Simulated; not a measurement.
A nudged elastic band was laid between two geometries of ClGeH3O (6 atoms, charge 0, multiplicity 1).

Level of theory: RKS PBE0-D4/def2-SVP.

| Property | Result |
| --- | --- |
| movable images | 7 |
| climbing image | yes |
| spring | 5.0 eV/Å² |
| optimiser | quadratic models (default) |
| start path | through a guess of the saddle point |
| force threshold | 0.05 eV/Å |
| iteration limit | 60 |
| end points | relaxed |

First end point:

```xyz
6
Properties=species:S:1:pos:R:3
Ge 0.273 -0.062 -0.018
Cl 0.447 0.113 2.132
H 1.660 0.078 -0.642
O -0.656 1.306 -0.639
H -1.548 1.354 -0.280
H -0.441 -1.396 -0.284
```

Last end point:

```xyz
6
Properties=species:S:1:pos:R:3
Ge -0.186 -0.416 -0.988
Cl 1.390 -0.083 1.495
H 2.333 0.555 0.891
O -0.941 1.210 -0.902
H -1.672 1.270 -0.278
H -1.188 -1.144 0.052
```

What changes between the two ends?

Bonds broken: Ge1–Cl2, Ge1–H3. Bonds formed: Cl2–H3. ClGeH3O becomes ClH + GeH2O.

Give the energies along the band, and the barrier.

The run converged. The highest image is number 4 of 0 to 8, 53.2 kcal/mol above the first end and 11.9 kcal/mol above the last; the last end lies 41.2 kcal/mol above the first. A vibrational analysis at the climbing image gives one clearly imaginary mode, 923i cm⁻¹: a first-order saddle point. The orbitals stay closed-shell, which can raise the energy where a bond breaks towards radicals; this wasn't checked here.

```csv
image,path coordinate (Å),energy (kcal/mol),Ge1–Cl2 (Å),Ge1–H3 (Å),Cl2–H3 (Å)
0,0.00,0.0,2.16,1.53,3.03
1,0.39,2.0,2.17,1.52,2.81
2,0.77,14.5,2.22,1.51,2.42
3,1.16,39.4,2.38,1.52,2.02
4,1.54,53.2,2.58,1.64,1.66
5,1.97,45.4,2.86,2.04,1.35
6,2.40,42.8,3.04,2.54,1.30
7,2.82,41.6,2.99,3.01,1.29
8,3.25,41.2,2.96,3.29,1.29
```

What is the geometry of the highest image?


```xyz
6
Properties=species:S:1:pos:R:3:forces:R:3
Ge 0.235 -0.051 -0.513 0.00 0.00 0.00
Cl 1.115 -0.004 1.913 0.00 0.00 -0.01
H 1.630 0.114 0.341 0.00 0.00 0.00
O -0.795 1.376 -0.677 0.01 0.00 0.00
H -1.719 1.223 -0.446 -0.01 0.00 0.00
H -0.730 -1.265 -0.349 0.00 0.00 0.00
```

What are the harmonic wavenumbers there?

923i, 133, 279, 374, 578, 587, 726, 769, 915, 1657, 2059, 3889 cm⁻¹.

Run time: 2.6 min on 1 thread of Intel(R) Xeon(R) 6975P-C (Granite Rapids) (shared host), peak memory 0.19 GiB.
